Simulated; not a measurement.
Coupled-cluster diagnostics for Rh2(CO)8 unbridged (Rh₂C₈O₈).

Geometry of the singlet (PBE-D4/def2-SVP):

```
atom    x (Å)    y (Å)    z (Å)
  C1  -0.8053  -0.8629   1.7602
  C2  -2.5691  -1.3233  -0.4753
  C3   0.2885  -2.9137   0.0494
  C4  -0.1218  -0.8594  -1.9331
  C5  -1.1540   1.7629  -0.2220
  C6   1.4506   2.1151  -1.4151
  C7   0.8301   2.1227   1.8413
  C8   2.0816  -0.0400   0.3948
  O9  -0.9289  -0.7051   2.9007
 O10  -3.6972  -1.4707  -0.6817
 O11   0.7746  -3.9592   0.1359
 O12   0.1725  -0.7004  -3.0417
 O13  -2.2256   2.1518  -0.4252
 O14   1.9482   2.7078  -2.2741
 O15   0.9738   2.7215   2.8198
 O16   2.9811  -0.7491   0.5654
Rh17  -0.6665  -1.2379  -0.1244
Rh18   0.6674   1.2401   0.1250
```

In the def2 sets Rh takes a core potential; there is no spin–orbit coupling. Correlated methods freeze 16 core orbitals; core or outer-core shells of Rh are correlated, in sets that lack core-valence functions. Another isomer (singlet) lies 0.05 eV lower at PBE0-D4/def2-TZVP; other spin states weren't run for this one.

(1) Estimate the CCSD(T) correlation energy, the shares of MP2 and (T), T1 and the reference's ⟨S²⟩ for: charge 0, singlet, own geometry in def2-SVP; and the rough time on 2 threads of AMD EPYC 7R13 on a shared host and a share (18 GiB) of an NVIDIA H100 80GB HBM3.

## Answers

(1) 
```
                          state     basis  correlation (eV)  MP2 share (%)  (T) share (%)     T1  ⟨S²⟩ (pure)  wall time
charge 0, singlet, own geometry  def2-SVP           -95.136          100.2            5.1  0.028  0.00 (0.00)       58 s
```
Customary marks for T1 are 0.02 (closed shells), 0.045 (open shells) and about 0.05 (3d metals). T1 exceeds 0.02 in 1 of 1 rows and 0.045 in 0; the higher it lies, the less the single-reference result can be trusted.
